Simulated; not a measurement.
A nudged elastic band was laid between two geometries of C2H8BN (12 atoms, charge 0, multiplicity 1).

Theory: RKS revPBE-D4/6-31G*.

```yaml
movable_images: 7
climbing_image: yes
spring: 20.0 eV/Å²
optimiser: quadratic models (default)
start_path: IDPP
force_threshold: 0.05 eV/Å
iteration_limit: 59
end_points: relaxed
```

First end point:

```xyz
12
Properties=species:S:1:pos:R:3
B -0.116 1.592 0.021
N -0.009 0.194 0.005
C -0.583 -0.672 1.036
C 0.689 -0.551 -1.044
H 0.391 2.224 -0.875
H -0.713 2.119 0.930
H -1.315 -1.377 0.594
H -1.090 -0.059 1.794
H 0.206 -1.274 1.527
H 0.000 -1.253 -1.552
H 1.097 0.150 -1.786
H 1.520 -1.147 -0.616
```

Last end point:

```xyz
12
Properties=species:S:1:pos:R:3
B 0.424 1.458 0.505
N 0.058 0.177 0.065
C -1.121 -0.539 0.554
C 0.816 -0.582 -0.930
H -0.265 2.007 1.331
H 1.416 1.969 0.043
H -1.814 -0.768 -0.279
H -1.646 0.078 1.297
H -0.831 -1.499 1.023
H 1.169 -1.543 -0.506
H 0.185 -0.816 -1.810
H 1.686 0.004 -1.259
```

(1) What changes between the two ends?

(2) What energy profile does the band end with?

(3) What is the geometry of the highest image?

## Answers

(1) No bond is made or broken. The dihedral H6–B1–N2–C4 goes from 180 to 0°. The two ends are copies of one structure, up to a mirror image or an exchange of like atoms.

(2) It converged. The highest image is number 4 of 0 to 8, 35.1 kcal/mol above the ends, which have the same energy within 2 meV. The profile has 2 maxima (images 2, 4) with wells between them (image 3): this band takes more than one step, which may be the mechanism or a detour left from its start path. Neighbouring images differ by up to 1.4 eV, so the band resolves the path poorly. Another band between the same ends (7 images) ends at a top of the same energy, where a vibrational analysis finds 1 clearly imaginary mode.

```tsv
image	path coordinate (Å)	energy (kcal/mol)	dihedral H6–B1–N2–C4 (°)
0	0.00	0.0	180
1	1.91	3.1	178
2	3.81	3.7	176
3	5.72	3.3	-174
4	7.63	35.1	-120
5	8.36	27.4	-84
6	9.10	11.6	-46
7	9.83	1.8	-13
8	10.57	0.0	0
```

(3) 
```xyz
12
Properties=species:S:1:pos:R:3:forces:R:3
B 0.256 1.435 0.365 0.00 0.00 0.00
N 0.260 -0.034 0.489 0.00 0.00 0.00
C -1.128 -0.530 0.485 0.00 0.00 0.00
C 1.011 -0.620 -0.636 0.00 0.00 0.00
H -0.238 1.963 -0.620 0.00 0.00 0.00
H 0.739 2.131 1.230 0.00 0.00 0.00
H -1.685 -0.301 -0.454 0.00 0.00 0.00
H -1.688 -0.099 1.334 0.00 0.00 0.00
H -1.116 -1.629 0.617 0.00 0.00 0.00
H 1.040 -1.719 -0.514 0.00 0.00 0.00
H 0.572 -0.394 -1.637 0.00 0.00 0.00
H 2.055 -0.258 -0.626 0.00 0.00 0.00
```

The run took 6.4 min on 1 thread of Arm Neoverse V2, with other jobs on the host, peak memory 0.15 GiB.
